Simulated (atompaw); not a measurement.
Scattering properties, PAW (atompaw) potential for magnesium

atompaw 4.2.0.5 input, output lines left out:

```
Mg 12
GGA-PBE scalarrelativistic loggrid 1500 logderivrange -2 5 176
3 3 0 0 0 0
3 1 0
0 0 0
c
c
v
c
v
2
2.65 2.65 2.40 2.45
y
1.5
n
y
2.45
n
y
0.1
n
custom rrkj gramschmidtortho sinc
3 -0.5 troulliermartins
2.50
2.65
2.50
2.50
2.65
```

The phase is arctan(r·u′/u) with u = r·R(r), unwrapped; energies in Ry, scanned from -2 to 5 Ry. A pole is an energy at which the radial function vanishes at the test radius. The pseudo phase is shifted by a multiple of π to meet the all-electron one at the reference energy, and phase errors are pseudo minus all-electron; the curves can meet again beyond the range given. Levels narrower than the energy grid can be missing from the lists of poles.

Problem. For each channel, where are the poles, and over which energies does the pseudopotential scatter like the atom?

Solution.

```json
{"channel": "s", "radius (bohr)": "2.67", "reference energy (Ry)": "-0.35", "poles, all-electron": "1.29", "poles, pseudo": "1.29", "unbroken range about the reference energy with phases within 0.05 rad": "below 3.6", "phase error 1 Ry above the reference energy (rad)": "-0.000"}
{"channel": "p", "radius (bohr)": "2.67", "reference energy (Ry)": "-0.10", "poles, all-electron": "2.01", "poles, pseudo": "2.01", "unbroken range about the reference energy with phases within 0.05 rad": "below 4.2", "phase error 1 Ry above the reference energy (rad)": "-0.001"}
{"channel": "d", "radius (bohr)": "2.67", "reference energy (Ry)": "0.10", "poles, all-electron": "2.57", "poles, pseudo": "2.72", "unbroken range about the reference energy with phases within 0.05 rad": "below 3.3", "phase error 1 Ry above the reference energy (rad)": "+0.018"}
```

Phases in the p channel:

```json
{"E (Ry)": "-2.00", "all-electron": "1.284", "pseudo": "1.282"}
{"E (Ry)": "-1.52", "all-electron": "1.234", "pseudo": "1.233"}
{"E (Ry)": "-1.04", "all-electron": "1.152", "pseudo": "1.151"}
{"E (Ry)": "-0.56", "all-electron": "0.988", "pseudo": "0.988"}
{"E (Ry)": "-0.08", "all-electron": "0.535", "pseudo": "0.535"}
{"E (Ry)": "0.40", "all-electron": "-0.606", "pseudo": "-0.608"}
{"E (Ry)": "0.88", "all-electron": "-1.225", "pseudo": "-1.226"}
{"E (Ry)": "1.36", "all-electron": "-1.436", "pseudo": "-1.437"}
{"E (Ry)": "1.84", "all-electron": "-1.542", "pseudo": "-1.542"}
{"E (Ry)": "2.32", "all-electron": "-1.615", "pseudo": "-1.615"}
{"E (Ry)": "2.80", "all-electron": "-1.679", "pseudo": "-1.679"}
{"E (Ry)": "3.28", "all-electron": "-1.750", "pseudo": "-1.752"}
{"E (Ry)": "3.76", "all-electron": "-1.854", "pseudo": "-1.863"}
{"E (Ry)": "4.24", "all-electron": "-2.061", "pseudo": "-2.114"}
{"E (Ry)": "4.72", "all-electron": "-2.707", "pseudo": "-3.075"}
```

Time and hardware: the atompaw run behind this took 3.5 s on one thread (processor not recorded).
